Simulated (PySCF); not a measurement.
B(H)2(F)(OH2) (BFH4O), SMILES BF.O (of its parts, which are bonded in the computed structure), neutral, multiplicity 1. Atoms are numbered in the order given.

```xyz
7

B     -0.6712     0.3189     0.0000
H     -1.2755     0.2622     1.0416
H     -1.2755     0.2622    -1.0416
F      0.4224     1.1587     0.0000
O      0.0943    -1.2495     0.0000
H      0.6753    -1.2755     0.7746
H      0.6753    -1.2755    -0.7746
```

Geometry: r2SCAN-D4/def2-TZVP.

Method: PySCF with PBE/def2-TZVPD.

Mulliken values depend strongly on the basis, most of all with diffuse functions as here. ESP charges are fitted to the potential on shells at 1.4 to 2.0 van der Waals radii. Atomic charges (e):

```csv
atom,meta-Löwdin,IAO,ESP fit,Mulliken
B1,0.10,0.13,…,0.13
H2,-0.03,-0.04,…,-0.05
H3,-0.03,-0.04,…,-0.05
F4,-0.35,-0.38,-0.36,-0.33
O5,-0.43,-0.47,-0.61,-0.40
H6,0.37,0.39,…,0.35
H7,0.37,0.39,…,0.35
```

Q: What belongs in the gaps? (An estimate is asked for; the answer gives what the named calculation found.)

A: 
- B1, ESP fit: 0.44
- H2, ESP fit: -0.15
- H3, ESP fit: -0.15
- H6, ESP fit: 0.42
- H7, ESP fit: 0.42
